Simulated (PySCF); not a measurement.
Distances in Å between the heavy atoms of a computed structure (PBE0-D3(BJ)/def2-SVP; lower triangle, same order across):
```
C1    0.00
C2    1.33  0.00
C3    2.51  1.50  0.00
C4    3.58  2.55  1.53  0.00
C5    4.83  3.88  2.52  1.52  0.00
Se6   4.53  3.29  2.86  1.98  2.90  0.00
```

Hydrogens: 2 on C1, 1 on C2, 2 on C3, 1 on C4, 3 on C5, 1 on Se6.

Charge 0, singlet.

(1) Which heavy atoms are bonded, and with what formal order?

(2) Give the structure as a SMILES string.

(3) Classify the heavy atoms.

## Answers

(1) C1–C2 (double); C2–C3 (single); C3–C4 (single); C4–C5 (single); C4–Se6 (single).

(2) `C=CCC(C)[SeH]`, C5H10Se. The mark at the stereocentre is left out: distances alone don't tell a structure from its mirror image. Among its features: C=C double bond and selenium bound to carbon.

(3) C1: terminal =CH2 carbon; C2: alkene CH carbon; C3: allylic carbon; C4: sp3 carbon bound to selenium; C5: methyl carbon; Se6: selenium bonded to C and H.

Shape of the structure used: `[CH2:1]=[CH:2][CH2:3][C@@H:4]([CH3:5])[SeH:6]`: C1–C2–C3–C4 -115°, C2–C3–C4–C5 174°, H–Se6–C4–C3 178°.

The PBE0-D3(BJ)/def2-SVP geometry optimisation behind this (16 atoms in its input) took 1.8 min of wall time on one thread (processor not recorded).
